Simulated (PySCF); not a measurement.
An unknown gives this computed stick spectrum. Method used: PySCF, TDDFT CAM-B3LYP/def2-SVPD, vertical, gas phase, core orbitals frozen in the response. Geometries: GFN2-xTB, one conformer each.

```tsv
state	ν̃ (cm⁻¹)	f	main configurations (H = HOMO, L = LUMO)
S1	45970	0.025	H→L (91%)
S2	48560	0.0016	H→L+1 (85%)
S3	50200	0.0016	H→L+2 (66%), H→L+5 (8%)
S4	55380	0.015	H-1→L (66%), H→L+3 (16%)
S5	56870	0.017	H→L+5 (34%), H→L+4 (14%), H→L+3 (10%)
S6	57580	0.024	H→L+3 (38%), H→L+5 (20%), H→L+2 (11%)
S7	57870	0.075	H→L+4 (56%), H→L+3 (15%)
S8	59510	0.031	H-1→L+1 (55%), H→L+5 (11%)
```

Triplets computed (Tamm–Dancoff): 5.27, 5.73, 5.94 eV.

Question: Which structure fits? All have the formula C2H11FSSi3.
A. `C[SiH2]CS[Si@@H](F)[SiH3]`
B. `C[SiH2]SC[Si@@H](F)[SiH3]`
C. `C([Si@H]([SiH3])S[SiH2]C)F`

Answer: C. Its S1, at 5.70 eV, is the highest among the candidates; the nearest of the others has S1 at 5.44 eV. S1 is HOMO→LUMO (91%). Löwdin shares by element: HOMO sulfur 64%, silicon 25%; LUMO silicon 40% or more, sulfur 19%, carbon 8% or more (atoms not listed hold the other 33%). At the same level the other candidates give, for their lowest levels:
- `C[SiH2]SC[Si@@H](F)[SiH3]`: 5.44 eV (f 0.005); 5.86 eV (f 0.004); 6.28 eV (f 0.008); 6.62 eV (f 0.011); 6.97 eV (f 0.007); T1 5.19 eV; HOMO -8.25, LUMO 0.31 eV
- `C[SiH2]CS[Si@@H](F)[SiH3]`: 5.41 eV (f 0.007); 5.93 eV (f 0.015); 6.28 eV (f 0.012); 6.55 eV (f 0.065); 6.98 eV (f 0.037); T1 4.97 eV; HOMO -8.41, LUMO 0.27 eV

Conformer computed: `[CH3:1][SiH2:2][S:3][Si@@H:4]([SiH3:5])[CH2:6][F:7]`: C1–Si2–S3–Si4 -177°, Si2–S3–Si4–Si5 74°, S3–Si4–C6–F7 -174°.

Cost: 3 timed runs behind this (TDDFT CAM-B3LYP/def2-SVPD; inputs of 18 atoms) took 2.1 to 2.4 min of wall time each, on one thread of Arm Neoverse N1. The hosts were shared with other jobs.
